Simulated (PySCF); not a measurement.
Ionisation and electron attachment of `FC1=C[CH]CC=C1` (C6H6F•)

System: `FC1=C[CH]CC=C1` (C6H6F•, doublet). Numbering: `[F:1][C:2]1=[CH:3][CH:4][CH2:5][CH:6]=[CH:7]1`

Level of theory: PBE0-D3(BJ)/ma-def2-SVP single points in PySCF, grid level 2; every species was optimised with PBE0-D3(BJ)/def2-SVP. The prefix ma- adds one diffuse s and one diffuse p function on all atoms but H. Thermal corrections: GFN2-xTB frequencies, unscaled, ideal gas at 298.15 K and 1 bar, quasi-RRHO entropy. These were taken at the GFN2-xTB minima.

Frontier levels of the parent: HOMO -4.92 eV, LUMO -1.84 eV.

Oxidation to the singlet cation:
- Vertical ionisation energy (electronic): 6.83 eV
- Adiabatic ionisation energy (with zero-point energy): 6.71 eV
- Adiabatic, electronic part: 6.71 eV
- Vertical gap at the product's structure: 6.58 eV
- Inner reorganisation energy (four-point): 251 meV
- Relaxation of product / of parent: 118 / 133 meV
- Largest changes of atomic charge: C2 0.19, C4 0.15, C6 0.15, F1 0.11
- Distances that move most (Å): F1–C2 1.333 → 1.286; C4–C5 1.497 → 1.467; C5–C6 1.496 → 1.467
- Potential in THF: 4.71 V absolute, 0.03 V against Fc+/Fc computed at 4.68 V (solvation -11 → -207 kJ/mol)

Vertical ionisation energy to the triplet cation: 9.53 eV. This state was not relaxed.

Reduction to the singlet anion:
| Property | Result |
| --- | --- |
| Vertical electron affinity (electronic) | 0.11 eV |
| Adiabatic electron affinity (with zero-point energy) | 0.46 eV |
| Adiabatic, electronic part | 0.39 eV |
| Vertical gap at the product's structure | 0.72 eV |
| Inner reorganisation energy (four-point) | 616 meV |
| Relaxation of product / of parent | 277 / 338 meV |
| Largest changes of atomic charge | C2 -0.20, C6 -0.18, C4 -0.17, H (on C5) -0.12 |
| Distances that move most (Å) | F1–C2 1.333 → 1.383; C5–H 1.112 → 1.136; C5–C6 1.496 → 1.509; C6–C7 1.366 → 1.379 |
| Potential in THF | 2.38 V absolute, -2.30 V against Fc+/Fc computed at 4.68 V (solvation -11 → -194 kJ/mol) |

Vertical electron affinity to the triplet anion: -1.20 eV. The extra electron is not bound at this structure, the number hangs on the basis, and the ion was not relaxed.

Solvents are IEF-PCM continua (electrostatics only, gas-phase structures); absolute potentials refer to an electron at rest in vacuum. Fc+/Fc in THF, 4.68 V, is PBE0-D3(BJ)/ma-def2-SVP on PBE0-D3(BJ)/def2-SVP structures with GFN2-xTB thermal terms. Benchmark calculations put it near 5.0 V in acetonitrile and DMSO, so it is about 0.3 V low, and the value against it can read up to that much too high.

Caveats: structures of the anions come from def2-SVP, which lacks diffuse functions; ma-def2-SVP is a small basis, whose errors can reach tens of kJ/mol.

Time and hardware: the PySCF run behind this (13 atoms in its input) took 12 min of wall time on one thread of Arm Neoverse N1, with a peak memory of 0.62 GiB. The host was shared, so the time is rough.
